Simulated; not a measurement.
Removal energies from the lawrencium ion Lr9+, [Hg] 5f(5/2: 6, 7/2: 4) 6p(1/2: 2, 3/2: 2), by Delta-SCF beside the eigenvalue of the level emptied. Method: Dirac Kohn-Sham, BLYP, spin-unpolarised, spherical densities, finite nucleus; Fermi nuclear charge, rms radius of each element as measured or else 0.836 A^(1/3) + 0.57 fm; computed with a radial shooting solver on a logarithmic mesh with Libxc functionals. Sub-shells are occupied by j as written (lower j first in brackets).

6p3/2: final configuration [Hg] 5f(5/2: 6, 7/2: 4) 6p(1/2: 2, 3/2: 1); Delta-SCF (eV) 155.38; -eigenvalue (eV) 147.10
5f7/2: final configuration [Hg] 5f(5/2: 6, 7/2: 3) 6p(1/2: 2, 3/2: 2); Delta-SCF (eV) 159.57; -eigenvalue (eV) 148.17
5f5/2: final configuration [Hg] 5f(5/2: 5, 7/2: 4) 6p(1/2: 2, 3/2: 2); Delta-SCF (eV) 162.99; -eigenvalue (eV) 151.45
6p1/2: final configuration [Hg] 5f(5/2: 6, 7/2: 4) 6p(1/2: 1, 3/2: 2); Delta-SCF (eV) 182.18; -eigenvalue (eV) 172.91

Timing: 5 timed runs behind this needed 0.24 to 0.25 s of wall time each (median 0.25 s), on one thread (processor not recorded).
